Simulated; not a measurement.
A set of 12 reactions (ligand exchange), with CCSD(T)/CBS values in kJ/mol:

| reaction | ΔE |
| --- | --- |
| `ClBC[O][GeH3]` + H₂Se → `ClB[SeH]` + `C[O][GeH3]` | -77.7 |
| `[SiH3]CCBr` + CH₃SH → `CS[SiH3]` + `CCBr` | -64.1 |
| `B[CH](B)[AlH2]` + `C=CCN[SiH3]` → `BN([SiH3])CC=C` + `B[CH2][AlH2]` | -86.7 |
| `[GaH2][SeH]` + `OPO` → `OP(O)[SeH]` + `[GaH3]` | 96.0 |
| `C[N](C)[GeH3]` + `SS` → `S[S][GeH3]` + `CNC` | -46.4 |
| `CN([SiH2]O)[SiH](O)F` + `O[SiH](O)O` → `O[SiH](O)O[SiH](O)F` + `CN[SiH2]O` | -59.9 |
| `BOC(=C)[SiH3]` + `C=CNC` → `BN(C)C=C` + `C=C(O)[SiH3]` | -20.0 |
| `FCN[SiH2]Cl` + `CC(N)=O` → `CC(=O)N[SiH2]Cl` + `NCF` | -12.3 |
| `[F][Na]` + CH₃SH → `C[S][Na]` + H–F | 28.0 |
| `[F][Mg][F]` + CH₃SH → `C[S][Mg][F]` + H–F | 61.0 |
| `BC(B)(C)F` + `C=CN[SiH3]` → `BN([SiH3])C=C` + `BC(C)F` | -135.3 |
| `CB(N)[SiH3]` + `[OH][Ga]([F])[F]` → `[F][Ga]([F])[O][SiH3]` + `CBN` | -113.0 |

Calculated with an electronic-structure code (gas phase, PBE0-D4/def2-TZVP geometries, no zero-point term in ΔE). CBS: MP2 limit from def2 TZ/QZ plus the TZ coupled-cluster correction, frozen cores. This one scheme is used for every species. DFT in def2-TZVPP. B3LYP here is the variant with VWN-RPA as its local correlation; programs differ in this. For Br, Ga, Ge, Mg, Na, Se outer-core shells are correlated without core-valence functions, which leaves a few kJ/mol of doubt a bond. Scalar relativity is left out up to krypton. Each species was taken in one conformer, which may not be the lowest. Close contacts that the SMILES don't draw, and that count in the energies: H···Al 2.01 Å in `B[CH](B)[AlH2]`.

(1) Give the mean, mean absolute and largest difference (level minus CCSD(T)/CBS, kJ/mol) for: PBE-D4, r2SCAN-D4, PBE0-D4, B3LYP-D4, ωB97X-V, ωB97M-V, PBE, MP2/def2-TZVPP, CCSD/def2-TZVPP, CCSD(T)/def2-TZVPP, HF/def2-QZVPP, MP2/def2-QZVPP, HF/CBS(def2), CCSD/CBS(def2). (Best estimate.)

The largest T1 diagnostic in the set is 0.015, for `[OH][Ga]([F])[F]` (customary mark 0.02).

CCSD(T)/CBS is a level of theory with its own doubt, and the functionals carry their triple-zeta basis error, so these figures describe this set and don't rank the functionals.

Answers

(1) The calculation gave: 
```json
{"level": "PBE-D4", "mean": "3.8", "mean absolute": "8.6", "largest": "26.6"}
{"level": "r2SCAN-D4", "mean": "2.5", "mean absolute": "6.0", "largest": "18.4"}
{"level": "PBE0-D4", "mean": "2.2", "mean absolute": "6.7", "largest": "18.5"}
{"level": "B3LYP-D4", "mean": "0.1", "mean absolute": "4.3", "largest": "-9.5"}
{"level": "ωB97X-V", "mean": "3.0", "mean absolute": "3.8", "largest": "10.1"}
{"level": "ωB97M-V", "mean": "1.9", "mean absolute": "3.5", "largest": "9.5"}
{"level": "PBE", "mean": "4.2", "mean absolute": "8.6", "largest": "26.9"}
{"level": "MP2/def2-TZVPP", "mean": "-0.9", "mean absolute": "2.5", "largest": "-6.4"}
{"level": "CCSD/def2-TZVPP", "mean": "0.1", "mean absolute": "3.4", "largest": "6.6"}
{"level": "CCSD(T)/def2-TZVPP", "mean": "0.2", "mean absolute": "1.8", "largest": "-3.8"}
{"level": "HF/def2-QZVPP", "mean": "-5.0", "mean absolute": "14.1", "largest": "-36.3"}
{"level": "MP2/def2-QZVPP", "mean": "-0.9", "mean absolute": "2.2", "largest": "-7.1"}
{"level": "HF/CBS(def2)", "mean": "-5.0", "mean absolute": "14.2", "largest": "-36.6"}
{"level": "CCSD/CBS(def2)", "mean": "-0.1", "mean absolute": "2.3", "largest": "-4.7"}
```

Wall times of runs on species here (2 to 16 atoms): PBE-D4/def2-TZVPP single point (45 runs), 0.2 to 10 s each on 2 to 4 threads, plus one NVIDIA H100 GPU for 4 of the runs; B3LYP-D4/def2-TZVPP single point (45 runs), 0.25 to 17 s each on 2 to 4 threads, plus one NVIDIA H100 GPU for 4 of the runs; B97M-V/def2-TZVPP single point (39 runs), 0.45 to 19 s each on 2 to 4 threads, plus one NVIDIA H100 GPU for one of the runs; CCSD(T)/def2-QZVPP single point (8 runs), 0.75 to 34 s each on 2 to 4 threads, plus one NVIDIA H100 GPU for one of the runs; PBE0-D4/def2-TZVP relaxation (45 runs), 0.76 s to 2.2 min each on 2 to 4 threads, plus one NVIDIA H100 GPU for 5 of the runs; PBE0-D4/def2-TZVP vibrational analysis (39 runs), 1.2 s to 4.2 min each on 2 to 4 threads, plus one NVIDIA H100 GPU for 2 of the runs. They ran on various AMD EPYC, Arm Neoverse and Intel Xeon processors (where recorded). Some hosts and some GPUs were shared with other jobs. The program was a development build.
